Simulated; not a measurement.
Values are calculated unless marked as measured or tabulated.
The dysprosium ion Dy+, configuration [Xe] 4f10 6s1. Code: a radial shooting solver on a logarithmic mesh with Libxc functionals. Model: scalar-relativistic Kohn-Sham, exchange-only B88, spin-unpolarised, spherical densities, point nucleus.

Radial electron density D(r) = 4 pi r^2 rho(r):

```
   r/bohr * D(r) (the largest magnitude, 118, reaches the edge; | marks zero)
 0.001211 |  *
 0.001641 |    *
 0.002224 |       *
 0.003038 |           *
 0.004117 |                *
 0.005625 |                       *
 0.007623 |                               *
  0.01041 |                                     *
  0.01411 |                                        *
  0.01913 |                                       *
  0.02613 |                                    *
  0.03542 |                                      *
  0.04838 |                                                *
  0.06557 |                                                      *
  0.08887 |                                               *
   0.1214 |                                        *
   0.1645 |                                               *
   0.2248 |                                          *
   0.3047 |                       *
   0.4129 |                      *
   0.5641 |                       *
   0.7645 |             *
    1.044 |      *
    1.415 |   *
    1.934 | *
    2.621 |*
    3.552 *
    4.852 *
    6.576 *
    8.984 *
```

D(r) has 4 maxima, at r = 0.0146, 0.0651, 0.181, 0.496 bohr, and minima at 0.0279, 0.119, 0.355 bohr, inside which lie 1.93, 11.10, 29.50 electrons.

Run time: the calculation behind this took 0.18 s on one thread (processor not recorded).
